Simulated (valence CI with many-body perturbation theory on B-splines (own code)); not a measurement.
E1 transitions of Mt6+

Method: relativistic CI+MBPT: three valence electrons over a frozen Dirac-Fock core [Rn] 5f14, a basis of 9 s, 9 p, 10 d, 8 f, 5 g, 3 h, 1 i functions for each j, with the one-electron correlation potential Σ1 (screened to all orders), the two-electron term Σ2, the three-electron term Σ3, Breit, model QED; selected single and double excitations, second order for the rest, scaled by the run's own slope (own B-spline code, finite nucleus).

No measured spectrum was set against this ion. As an estimate, terms of the open shell hold to 2 to 4 % of their energy, and close levels can change places; different configurations can be misplaced against each other by 1,000 to 8,000 cm⁻¹. Core correlation moves these levels by up to 18000 cm⁻¹, and in measured spectra 5 to 20 % of such shifts remained as error; rates that hang on mixing are uncertain with them. The start configuration was taken from a lighter ion of the sequence.

Lines 101 to 150 of 238 in falling wavelength, among levels below 244000 cm⁻¹, chosen from the strongest by gf and those to the six lowest levels. Wavelengths and rates use the calculated energies, so an error of 2000 cm⁻¹ moves a line at 65.34 nm by 1.3 % and its rate by three times that or more. Electric multipoles are in the length gauge, E1 and E2 with the static RPA response of the core. Weak lines are less certain than strong ones. Lines between different terms over intervals too small for the method are left out, as are lines whose strength nearly cancels. Where a level lies close to another of its J and parity, the split of strength between their lines is uncertain. The highest levels of a list are the least certain.

Levels are named by their leading jj configuration (3d3/2^4 stands for four electrons in 3d with j = 3/2), which in mixed levels can hold well under half, so a name can repeat and another be missing. Letters in brackets count levels of one name in rising energy.

```tsv
λ vac (nm)	Upper	Lower	A (s⁻¹)	log gf	Branch %
65.34	(6d5/2^2 7p1/2) J=3/2	(6d3/2 6d5/2^2) J=5/2 [b]	9.70e+08	-0.61	16.1
65.26	(6d5/2^2 7p1/2) J=9/2	(6d3/2 6d5/2^2) J=11/2	2.18e+09	0.14	38.6
65.07	(6d5/2^2 7p1/2) J=5/2	(6d3/2 6d5/2^2) J=5/2 [b]	3.42e+08	-0.89	6.1
64.75	(6d3/2 6d5/2 7p1/2) J=3/2 [a]	(6d3/2^2 6d5/2) J=1/2	1.83e+09	-0.34	38.5
64.25	(6d3/2^2 7p1/2) J=3/2	(6d3/2^3) J=3/2	4.67e+09	0.06	78.7
64.06	(6d3/2 6d5/2 7p1/2) J=7/2 [a]	(6d3/2^2 6d5/2) J=5/2 [a]	7.54e+08	-0.43	22.5
63.96	(6d3/2 7s 7p1/2) J=3/2 [a]	(6d3/2^2 7s) J=3/2	5.10e+09	0.10	79.2
63.80	(6d3/2 6d5/2 7p1/2) J=1/2	(6d3/2^2 6d5/2) J=1/2	8.81e+08	-0.97	16.9
63.74	(6d3/2^2 7p3/2) J=3/2 [a]	(6d3/2 6d5/2^2) J=5/2 [b]	8.01e+08	-0.71	6.2
63.69	(6d3/2 6d5/2 7p1/2) J=5/2 [a]	(6d3/2^2 6d5/2) J=5/2 [a]	1.91e+09	-0.16	40.5
63.59	(6d3/2 6d5/2 7p1/2) J=9/2	(6d3/2^2 6d5/2) J=9/2	2.58e+09	0.19	61.9
63.48	(6d3/2 7s 7p1/2) J=5/2	(6d3/2^2 7s) J=5/2	3.34e+09	0.08	46.9
63.36	(6d3/2 6d5/2 7p1/2) J=3/2 [a]	(6d3/2^2 6d5/2) J=3/2	2.80e+08	-1.17	5.9
63.17	(6d3/2^2 7p3/2) J=5/2	(6d3/2 6d5/2^2) J=5/2 [b]	1.31e+09	-0.33	9.6
63.17	(6d3/2 6d5/2 7p3/2) J=3/2	(6d3/2^2 7s) J=1/2	1.37e+09	-0.48	10.7
62.99	(6d3/2 7s 7p1/2) J=3/2 [b]	(6d3/2^2 7s) J=5/2	1.75e+09	-0.38	22.9
62.92	(6d3/2 6d5/2 7p1/2) J=9/2	(6d3/2^2 6d5/2) J=7/2	3.94e+08	-0.63	9.5
62.76	(6d3/2^2 7p3/2) J=7/2	(6d3/2 6d5/2^2) J=5/2 [b]	1.74e+09	-0.08	11.9
62.75	(6d5/2^2 7p1/2) J=7/2	(6d3/2 6d5/2^2) J=9/2	1.33e+09	-0.20	20.2
62.61	(6d3/2 6d5/2 7p1/2) J=5/2 [b]	(6d3/2^2 6d5/2) J=7/2	2.79e+09	-0.01	43.4
62.53	(6d5/2^2 7p1/2) J=3/2	(6d3/2 6d5/2^2) J=1/2	1.35e+09	-0.50	22.5
62.46	(6d5/2^2 7p1/2) J=3/2	(6d3/2 6d5/2^2) J=3/2 [a]	1.45e+09	-0.47	24.1
62.45	(6d3/2 6d5/2 7p1/2) J=1/2	(6d3/2^2 6d5/2) J=3/2	3.02e+09	-0.45	57.9
62.22	(6d5/2^2 7p1/2) J=5/2	(6d3/2 6d5/2^2) J=3/2 [a]	3.21e+08	-0.95	5.7
62.12	(6d3/2 6d5/2 7p1/2) J=7/2 [b]	(6d3/2^2 6d5/2) J=9/2	2.21e+09	0.01	33.0
61.91	(6d5/2^2 7p1/2) J=9/2	(6d3/2 6d5/2^2) J=9/2	1.55e+09	-0.05	27.6
61.71	(6d3/2 6d5/2 7p1/2) J=5/2 [b]	(6d3/2^2 6d5/2) J=3/2	4.95e+07	-1.77	0.8
61.55	(6d5/2^2 7p1/2) J=7/2	(6d3/2 6d5/2^2) J=7/2 [a]	2.05e+09	-0.03	31.2
61.50	(6d3/2 6d5/2 7p1/2) J=3/2 [b]	(6d3/2^2 6d5/2) J=1/2	3.01e+08	-1.17	4.7
61.48	(6d3/2 6d5/2 7p1/2) J=7/2 [b]	(6d3/2^2 6d5/2) J=7/2	1.99e+09	-0.05	29.6
61.45	(6d5/2^2 7p1/2) J=1/2	(6d3/2 6d5/2^2) J=3/2 [b]	3.10e+09	-0.45	27.8
61.37	(6d3/2 6d5/2 7p1/2) J=3/2 [a]	(6d3/2^2 6d5/2) J=5/2 [a]	1.36e+09	-0.51	28.5
61.00	(6d3/2^2 7p3/2) J=3/2 [a]	(6d3/2 6d5/2^2) J=3/2 [a]	8.11e+08	-0.74	6.2
60.93	(6d3/2 7s 7p1/2) J=1/2	(6d3/2^2 7s) J=3/2	4.69e+09	-0.28	54.3
60.79	(6d3/2 7s 7p1/2) J=5/2	(6d3/2^2 7s) J=3/2	8.86e+08	-0.53	12.4
60.78	(6d3/2^2 7p3/2) J=3/2 [b]	(6d3/2^2 7s) J=5/2	3.53e+09	-0.11	22.6
60.75	(6d5/2^2 7p1/2) J=9/2	(6d3/2 6d5/2^2) J=7/2 [a]	2.54e+08	-0.85	4.5
60.48	(6d3/2^2 7p3/2) J=5/2	(6d3/2 6d5/2^2) J=3/2 [a]	4.43e+08	-0.84	3.3
60.24	(6d3/2 6d5/2 7p1/2) J=3/2 [b]	(6d3/2^2 6d5/2) J=3/2	1.64e+09	-0.45	25.8
60.04	(6d5/2^2 7p1/2) J=5/2	(6d3/2 6d5/2^2) J=7/2 [a]	8.20e+08	-0.58	14.6
59.82	(6d3/2 6d5/2 7p1/2) J=5/2 [b]	(6d3/2^2 6d5/2) J=5/2 [a]	1.53e+09	-0.31	23.8
59.68	(6d3/2^2 7p1/2) J=1/2	(6d3/2^3) J=3/2	4.16e+09	-0.35	76.5
59.46	(6d3/2 6d5/2 7p3/2) J=7/2	(6d3/2^2 7s) J=5/2	3.66e+08	-0.81	2.8
59.26	(6d3/2 6d5/2 7p3/2) J=5/2	(6d3/2^2 7s) J=5/2	7.14e+08	-0.65	4.9
58.98	(6d5/2^2 7p1/2) J=1/2	(6d3/2^2 7s) J=3/2	4.87e+09	-0.29	43.5
58.79	(6d3/2 6d5/2 7p1/2) J=7/2 [b]	(6d3/2^2 6d5/2) J=5/2 [a]	3.90e+07	-1.79	0.6
58.46	(6d3/2 7s 7p1/2) J=5/2	(6d3/2 6d5/2^2) J=5/2 [b]	1.24e+09	-0.42	17.3
58.44	(6d3/2 6d5/2 7p1/2) J=3/2 [b]	(6d3/2^2 6d5/2) J=5/2 [a]	1.40e+09	-0.54	21.9
58.41	(6d3/2^2 7p3/2) J=5/2	(6d3/2 6d5/2^2) J=7/2 [a]	7.26e+08	-0.65	5.3
58.31	(6d3/2^2 7p3/2) J=3/2 [b]	(6d3/2^2 7s) J=3/2	8.56e+08	-0.76	5.5
```

Timing: the calculation behind this took 2.9 min of wall time on one thread of Intel Xeon at 2.3 GHz. The host was shared with other jobs.
